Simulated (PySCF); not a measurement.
Work out the structure from these simulated measurements.

Formula: C7H11NSi2.

| Quantity | Value |
| --- | --- |
| Valence photoelectron | vertical ionisation energy: 8.71 eV [ΔSCF B3LYP/def2-SVPD] |
| 1H NMR | chemical shifts (computed TMS as zero) by class: 8.96 (1 H), 7.75 (1 H), 7.69 (1 H), 7.17 (1 H), 5.63 (1 H), 5.02 (1 H), 4.70 (1 H), 0.73 (2 H), 0.55 (2 H) ppm [GIAO PBE0/pcSseg-1] |
| NMR, other nuclei | isotropic shieldings of nuclei other than C and H, by class: -118 (1 N), 369 (1 Si), 384 (1 Si) ppm [GIAO PBE0/pcSseg-1] |
| UV, first state | lowest singlet excitation: 4.36 eV (285 nm, f = 0.003) [TDDFT B3LYP/def2-SVPD] |
| 13C NMR | chemical shifts (computed TMS as zero) by class: 171.0 (1 C), 156.2 (1 C), 139.5 (1 C), 134.9 (1 C), 127.7 (1 C), -4.5 (2 C) ppm [GIAO PBE0/pcSseg-1] |
| Dipole | 2.06 D [B3LYP/def2-SVPD] |
| Rotational structure | rotational constants A, B, C: 2.233, 0.589, 0.546 GHz [PBE0-D3(BJ)/def2-SVP] |

The electronic properties come from PySCF, for the isolated species, density fitting. Levels stand in brackets. One conformer (not necessarily the lowest) at the PBE0-D3(BJ)/def2-SVP geometry, without solvent, vibrations or thermal averaging. Each NMR value is the plain mean over a class of atoms that symmetry, rotation or inversion makes alike.

Task: Propose a structure and show how it fits.

Result: Numbering: `[cH:1]1[cH:2][cH:3][c:4]([SiH:5]2[CH2:6][SiH2:7][CH2:8]2)[n:9][cH:10]1`. Its formula, C7H11NSi2, gives 5 degrees of unsaturation: 2 rings and 3 π bonds in the structure found (Kekulé form). 7 carbons fall into 6 classes; from least to most shielded: substituted aromatic carbon [C4] (171.0 ppm), aromatic CH next to a ring nitrogen [C10] (156.2 ppm), aromatic CH carbon [C2] (139.5 ppm), aromatic CH carbon [C3] (134.9 ppm), aromatic CH carbon [C1] (127.7 ppm), ring sp3 carbon bound to silicon [C6/C8] (-4.5 ppm, 2 C, up to 2.7 ppm apart in this geometry). Hydrogen classes from least to most shielded: 1 H on an aromatic CH next to a ring nitrogen, C10 (8.96 ppm), 1 H on an aromatic CH carbon, C3 (7.75 ppm), 1 H on an aromatic CH carbon, C2 (7.69 ppm), 1 H on an aromatic CH carbon, C1 (7.17 ppm), 1 H on an SiH silicon, Si5 (5.63 ppm), 1 H on an SiH2 silicon, Si7 (5.02 ppm), 1 H on an SiH2 silicon, Si7 (4.70 ppm), 2 H on 2 like atoms (sp3 carbon bound to silicon), C6/C8 (0.73 ppm), 2 H on 2 like atoms (sp3 carbon bound to silicon), C6/C8 (0.55 ppm). The other shieldings belong to: -118 ppm, pyridine-type nitrogen [N9]; 369 ppm, SiH silicon [Si5]; 384 ppm, SiH2 silicon [Si7]. S1 is mainly HOMO→LUMO (weight 0.95); the largest Löwdin shares of the orbital it empties are 0.46 on the pyridine-type nitrogen, 0.12 on the substituted aromatic carbon, 0.08 on the aromatic CH next to a ring nitrogen and 0.07 on the SiH silicon, of the orbital it fills 0.20 on the pyridine-type nitrogen, 0.19 on an aromatic CH carbon, 0.16 on the substituted aromatic carbon and 0.15 on an aromatic CH carbon. The optimised geometry has point group C1 and is an asymmetric top. Structure: `c1ccc([SiH]2C[SiH2]C2)nc1`. The assignments are read from this structure; whether some other isomer fits the data as well wasn't checked.

The values belong to the conformer `[cH:1]1[cH:2][cH:3][c:4]([SiH:5]2[CH2:6][SiH2:7][CH2:8]2)[n:9][cH:10]1`: C3–C4–Si5–C6 -13°.

Wall time of the runs with 21 atoms in the input: PBE0/pcSseg-1 NMR shielding, 57 s; PBE0-D3(BJ)/def2-SVP geometry optimisation, 12 min; TDDFT B3LYP/def2-SVPD, 12 min. They ran on one thread of Arm Neoverse V2. The times give a sense of scale, and aren't a controlled comparison. The hosts were shared with other jobs.
